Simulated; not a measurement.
The numbers below are computed, except where a source is named.
All-electron atom: neutral oganesson in [Rn] 5f14 6d10 7s2 7p6 (a chosen configuration; the ground configuration is not known). Level of theory: scalar-relativistic Kohn-Sham, TASK exchange with Perdew-Wang LDA correlation, spin-polarised, spherical densities, finite nucleus; meta-GGA in the generalised Kohn-Sham scheme; Fermi nuclear charge, rms radius 6.14 fm (estimated from 0.836 A^(1/3) + 0.57 fm) (a radial shooting solver on a logarithmic mesh with Libxc functionals).

Normalised radial functions P(r) = r R(r), r in bohr:

r               7s
0.0004264   0.0594
0.0005825   0.0687
0.0008021   0.0786
0.001096    0.0879
0.001497    0.0958
0.002062    0.1007
0.002817    0.1000
0.003848    0.0906
0.005299    0.0681
0.007239    0.0305
0.00989    -0.0222
0.01362    -0.0835
0.01861    -0.1299
0.02542    -0.1304
0.03501    -0.0529
0.04782     0.0848
0.06534     0.1875
0.08998     0.1120
0.1229     -0.1325
0.1679     -0.2515
0.2313      0.0295
0.3159      0.3431
0.4316      0.0894
0.5944     -0.4456
0.812      -0.3154
1.109       0.4176
1.528       0.8868
2.087       0.7333
2.851       0.3575
3.927       0.1048
5.364       0.0177
7.329       0.0011

7s: eigenvalue -29.879 eV, 6 radial nodes at r = 0.00875, 0.0398, 0.105, 0.226, 0.453, 0.939 bohr, <r> = 1.81 bohr, 90 % of the charge inside 2.60 bohr.

Run time: the calculation behind this took 0.39 s of wall time on one thread (processor not recorded).
